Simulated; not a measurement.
Species: Fm63+. Configuration: [Kr] 4d1 (the NIST ground configuration).

Calculated with a radial shooting solver on a logarithmic mesh with Libxc functionals: scalar-relativistic Kohn-Sham, PBE, spin-unpolarised, spherical densities, point nucleus.

Energy parts (hartree):
part                       energy
total                 -31395.6647
kinetic                39318.0879
electron-nucleus      -75597.0458
Hartree                 5276.8040
exchange-correlation    -393.5108

Orbitals (lengths in bohr, moments of r in powers of bohr; r(max) is where P^2 peaks; r(90%) holds 90 % of the orbital's charge):
| orbital | occ. | eigenvalue (hartree) | <r^2> | r(max) | <1/r> | r(90%) |
|---|---|---|---|---|---|---|
| 1s | 2 | -5395.466 | 0.0002038 | 0.006887 | 145.0 | 0.0224 |
| 2s | 2 | -1155.358 | 0.003007 | 0.04213 | 34.20 | 0.0787 |
| 2p | 6 | -953.8270 | 0.002836 | 0.03706 | 26.94 | 0.0788 |
| 3s | 2 | -397.6311 | 0.01887 | 0.1194 | 12.64 | 0.188 |
| 3p | 6 | -342.1793 | 0.02081 | 0.1241 | 10.65 | 0.200 |
| 3d | 10 | -302.2227 | 0.01725 | 0.1016 | 9.769 | 0.187 |
| 4s | 2 | -189.0534 | 0.07414 | 0.2533 | 6.073 | 0.363 |
| 4p | 6 | -168.6804 | 0.08387 | 0.2698 | 5.330 | 0.388 |
| 4d | 1 | -152.7692 | 0.08309 | 0.2646 | 4.940 | 0.392 |

The highest occupied level is 4d at -4157.1 eV. The density falls to 0.001 e/bohr^3 at r = 0.73 bohr.

Run time: the calculation behind this took 0.11 s of wall time on one thread (processor not recorded).
